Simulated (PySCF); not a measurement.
# Pu⁹¹⁺: ionisation energy

Pu⁹¹⁺ [He] 2s1 [2s1/2^1, M_J = 1/2] → Pu⁹²⁺ 1s2, as a difference of total energies. Calculation: PySCF 2.14, in an even-tempered Gaussian basis (16 s from 96 bohr⁻², ratio 2.4; 13 p from 120 bohr⁻², ratio 2.4; 5 d from 380 bohr⁻², ratio 2.6; 4 f from 580 bohr⁻², ratio 2.6); the two-component X2C-1e Hamiltonian. Correlated levels: nothing frozen; the 20 highest virtual spinors dropped. "Screened" scales the spin-orbit matrix elements by Boettger's factors to mimic the two-electron term; Breit and QED terms are absent.

```tsv
method	ionisation energy (eV)
GHF (screened spin-orbit)	34688.6
GMP2 (screened spin-orbit)	34688.9
```

For this ion Breit and QED terms and the two-electron picture change, all absent here, outweigh the correlation shift from GHF to GMP2.

For comparison: 34625.8 ± 0.7 eV (theoretical estimate listed by NIST; NIST Atomic Spectra Database, ionization energies).
